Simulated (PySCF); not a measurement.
PySCF was given this input:
```python
from pyscf import gto, scf, dft

mol = gto.Mole()
mol.atom = '''
    Te   -0.00248112    0.00245025    0.12822818
    Cl    1.61679764    1.97015479   -0.20262164
    Cl   -1.60920833   -1.97764968   -0.18960572
'''
mol.basis = 'def2-tzvp'
mol.ecp = {'Te': 'def2-tzvp'}
mol.charge = -1
mol.spin = 1
mol.verbose = 4
mol.build()

mf = dft.UKS(mol)
mf.xc = 'bhandhlyp'
mf = mf.density_fit(auxbasis='def2-universal-jkfit')
mf.kernel()
```

Q: Estimate the <S^2> that DF-BHANDHLYP/def2-TZVP (PySCF) returns for this input.

A: 0.755

Q: Give the Mulliken (on the basis functions themselves) charges in atom order at the level DF-BHANDHLYP/def2-TZVP.

A: Te1 0.18, Cl2 -0.59, Cl3 -0.59

Q: What nuclear repulsion energy does DF-BHANDHLYP/def2-TZVP give?

A: 198.0350 Eh

These values belong to the state on which the SCF converged, which isn't shown to be the lowest.

Q: Roughly what does it cost on one core?

A: very roughly 12 core-seconds.
